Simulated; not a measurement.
A set of 12 reactions (hydrogenolysis), with CCSD(T)/CBS values in kJ/mol:

| reaction | ΔE |
| --- | --- |
| `O[SiH2][SiH](O)S` + H₂ → `O[SiH]([SiH3])S` + H₂O | 60.7 |
| `C#CCBCC` + H₂ → `BCC#C` + `CC` | -13.2 |
| `NC1(F)O[SiH2]1` + H₂ → `FC1O[SiH2]1` + NH₃ | -46.7 |
| `C[CH2][AlH][CH2]N` + H₂ → `C[CH2][AlH][CH3]` + NH₃ | -123.1 |
| `[CH3][GeH2][C]#N` + H₂ → `N#[C][GeH3]` + CH₄ | -29.3 |
| `[NH2][Ga]([F])[SH]` + H₂ → `[F][GaH][SH]` + NH₃ | 18.7 |
| `CC(=N)C(N)F` + H₂ → `CC(=N)CF` + NH₃ | -53.2 |
| `CO[SiH](C)N` + H₂ → `CO[SiH2]N` + CH₄ | -20.5 |
| `C[O][AlH][GeH3]` + H₂ → `[AlH2][GeH3]` + CH₃OH | 124.7 |
| `[F][AlH][F]` + H₂ → `[F][AlH2]` + H–F | 172.1 |
| `O[SiH](F)[SiH2]I` + H₂ → `[SiH3]I` + `O[SiH2]F` | -22.7 |
| `FC(F)(F)COBCl` + H₂ → `BCl` + `OCC(F)(F)F` | 116.6 |

Isolated molecules relaxed with PBE0-D4/def2-TZVP; ΔE leaves out vibrations. CBS: MP2 limit from def2 TZ/QZ plus the TZ coupled-cluster correction, frozen cores. Small cases extrapolate CCSD(T) itself. DFT in def2-TZVPP. B3LYP here is the variant with VWN-RPA as its local correlation; programs differ in this. def2 core potentials past Kr. For Ga, Ge, I outer-core shells are correlated without core-valence functions, which leaves a few kJ/mol of doubt a bond. Scalar relativity is left out up to krypton. Each species was taken in one conformer, which may not be the lowest.

(1) Give the mean, mean absolute and largest difference (level minus CCSD(T)/CBS, kJ/mol) for: PBE-D4, PBE0-D4, B3LYP-D4, ωB97M-V, B2PLYP, PBE0, B3LYP, HF/def2-TZVPP, SCS-MP2/def2-TZVPP, CCSD/def2-TZVPP, HF/def2-QZVPP, SCS-MP2/def2-QZVPP, HF/CBS(def2), MP2/CBS(def2). (Best estimate.)

The largest T1 diagnostic in the set is 0.015, for `FC1O[SiH2]1` (customary mark 0.02).

CCSD(T)/CBS is a level of theory with its own doubt, and the functionals carry their triple-zeta basis error, so these figures describe this set and don't rank the functionals.

## Answers

(1) The calculation gave: 
```tsv
level	mean	mean absolute	largest
PBE-D4	2.7	6.6	19.5
PBE0-D4	-1.2	5.0	-10.8
B3LYP-D4	0.5	3.6	-6.9
ωB97M-V	-0.1	3.1	-7.9
B2PLYP	-3.7	4.3	-10.3
PBE0	-6.0	6.3	-13.1
B3LYP	-8.2	8.2	-17.0
HF/def2-TZVPP	-19.7	19.7	-39.7
SCS-MP2/def2-TZVPP	-1.2	2.7	-13.1
CCSD/def2-TZVPP	-5.3	5.3	-12.1
HF/def2-QZVPP	-19.7	19.7	-40.4
SCS-MP2/def2-QZVPP	-0.7	2.8	-10.4
HF/CBS(def2)	-19.7	19.7	-40.5
MP2/CBS(def2)	4.7	4.7	8.7
```

Wall times of runs on species here (2 to 15 atoms): PBE-D4/def2-TZVPP single point (33 runs), 0.1 to 16 s each on 2 to 4 threads, plus one NVIDIA H100 GPU for 2 of the runs; B97M-V/def2-TZVPP single point (26 runs), 0.15 to 29 s each on 2 to 4 threads, plus one NVIDIA H100 GPU for one of the runs; CCSD(T)/def2-TZVPP single point (33 runs), 0.1 s to 20 min each on 2 to 4 threads, plus one NVIDIA H100 GPU for 4 of the runs; PBE0-D4/def2-TZVP vibrational analysis (25 runs), 0.15 s to 6.1 min each on 2 to 4 threads. They ran on various AMD EPYC, Arm Neoverse and Intel Xeon processors (where recorded). Some hosts and some GPUs were shared, so the times are rough. The program was a development build.
